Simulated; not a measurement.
Question: Pa I, configuration [Rn] 5f2 6d1 7s2. All-electron calculation, scalar-relativistic Kohn-Sham, LDA (Slater exchange, Perdew-Wang correlation), spin-unpolarised, spherical densities, finite nucleus; Fermi nuclear charge, rms radius 5.6995 fm. Program: a radial shooting solver on a logarithmic mesh with Libxc functionals. Some entries of the table are withheld. Estimate them.

orbital,occ.,eigenvalue (eV),<1/r> (bohr^-1)
1s,2,-112804.8,120.1
2s,2,-21007.48,(1)
2p,6,-17537.57,23.81
3s,2,-5283.429,10.45
3p,6,-4316.923,9.178
3d,10,-3459.671,8.529
4s,2,-1335.110,(2)
4p,6,-1018.987,4.021
4d,10,-694.8429,3.632
4f,14,(3),3.287
5s,2,-294.3087,2.048
5p,6,-196.9080,1.768
5d,10,-93.1662,1.458
6s,2,-45.8285,0.8729
6p,6,-22.5388,(4)
7s,2,-4.3133,0.3049
5f,2,-2.5111,0.8523
6d,1,-2.5074,0.3912
7p,0,-1.2400,0.2057

Answer: 
(1) 2s <1/r> (bohr^-1): 28.31
(2) 4s <1/r> (bohr^-1): 4.558
(3) 4f eigenvalue (eV): -349.2326
(4) 6p <1/r> (bohr^-1): 0.6935

The run behind this took 0.17 s of wall time on one thread (processor not recorded).
